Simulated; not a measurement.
Species: Sm. Configuration: [Xe] 4f6 6s2. Calculated with a radial shooting solver on a logarithmic mesh with Libxc functionals: Dirac Kohn-Sham, PBE, spin-unpolarised, spherical densities, finite nucleus; open shells are shared between the two j in proportion to 2j + 1; Fermi nuclear charge, rms radius 5.0819 fm.

Unscreened Slater integrals over Kohn-Sham orbitals (eV). Large and small components are both included.

integral           value
F0(4f7/2,4f7/2)   25.370
F2(4f7/2,4f7/2)   11.537
F4(4f7/2,4f7/2)   7.1454
F6(4f7/2,4f7/2)   5.1154
F0(4f7/2,4f5/2)   25.600
F2(4f7/2,4f5/2)   11.660
F4(4f7/2,4f5/2)   7.2243
G2(4f7/2,4f5/2)   11.638
G4(4f7/2,4f5/2)   7.2118
G6(4f7/2,4f5/2)   5.1639
F0(4f7/2,6s1/2)   7.3908
G3(4f7/2,6s1/2)  0.29865
F0(4f7/2,5p3/2)   17.018
F2(4f7/2,5p3/2)   6.0869
G2(4f7/2,5p3/2)   3.5545
G4(4f7/2,5p3/2)   2.6487
F0(4f5/2,4f5/2)   25.834
F2(4f5/2,4f5/2)   11.786
F4(4f5/2,4f5/2)   7.3057
F0(4f5/2,6s1/2)   7.4005
G3(4f5/2,6s1/2)  0.28515
F0(4f5/2,5p3/2)   17.098
F2(4f5/2,5p3/2)   6.0606
G2(4f5/2,5p3/2)   3.4885
G4(4f5/2,5p3/2)   2.6088
F0(6s1/2,6s1/2)   5.6845
F0(6s1/2,5p3/2)   7.1396
G1(6s1/2,5p3/2)  0.51695
F0(5p3/2,5p3/2)   14.498
F2(5p3/2,5p3/2)   7.7748

The calculation behind this needed 0.12 s on one thread (processor not recorded).
